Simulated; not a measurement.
Valence configurations of neutral actinium (all share [Rn]). Method: Dirac Kohn-Sham, PBEsol, spin-unpolarised, spherical densities, finite nucleus; open shells fill j = l - 1/2 first; Fermi nuclear charge, rms radius 5.6697 fm; computed with a radial shooting solver on a logarithmic mesh with Libxc functionals. Energies are relative to 6d1 7s2; eigenvalues in eV.

valence          E (eV)  e(5f5/2)  e(6d3/2)  e(7p1/2)  e(7s1/2)
6d1 7s2           0.000         -    -2.431         -    -3.922
7s2 7p1           1.192         -         -    -2.231    -4.866
6d1 7s1.5 7p0.5   1.206         -    -2.791    -1.774    -4.205
6d2 7s1           1.568         -    -1.935         -    -3.572
6d1.5 7s1 7p0.5   1.934         -    -2.526    -1.668    -4.022
6d1 7s1 7p1       2.431         -    -3.133    -1.999    -4.467
6d3               3.259         -    -1.556         -         -
5f2 6d1           8.959    -0.333    -3.570         -         -

NIST lists [Rn] 6d1 7s2 as the ground configuration; this level of theory agrees among the configurations tried. The energies are those of spherical spin-averaged densities, not of single terms. No valid solution was reached for [Rn] 5f1 7s2; [Rn] 5f1 6d1 7s1.

Cost: 10 timed runs behind this (2 unconverged or failed) lasted 0.24 to 2.4 s of wall time each (median 0.27 s), on one thread (processor not recorded).
